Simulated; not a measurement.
All-electron atom: La49+ in 1s1.75 2s2 2p4 3s0.25 (fractional occupations, a model configuration). Calculated with a radial shooting solver on a logarithmic mesh with Libxc functionals: Dirac Kohn-Sham, PBE, spin-unpolarised, spherical densities, point nucleus; open shells fill j = l - 1/2 first.

Unscreened Slater integrals over Kohn-Sham orbitals (eV). Large and small components are both included.

integral          value
F0(3s1/2,3s1/2)  99.936
F0(3s1/2,2p3/2)  130.50
G1(3s1/2,2p3/2)  13.763
F0(3s1/2,2p1/2)  131.95
G1(3s1/2,2p1/2)  14.005
F0(3s1/2,2s1/2)  128.01
G0(3s1/2,2s1/2)  11.717
F0(2p3/2,2p3/2)  269.22
F2(2p3/2,2p3/2)  128.87
F0(2p3/2,2p1/2)  277.71
G2(2p3/2,2p1/2)  127.19
F0(2p3/2,2s1/2)  250.06
G1(2p3/2,2s1/2)  140.26
F0(2p1/2,2p1/2)  287.32
F0(2p1/2,2s1/2)  256.64
G1(2p1/2,2s1/2)  137.26
F0(2s1/2,2s1/2)  238.05

Timing: the run behind this took 0.07 s on one thread (processor not recorded).
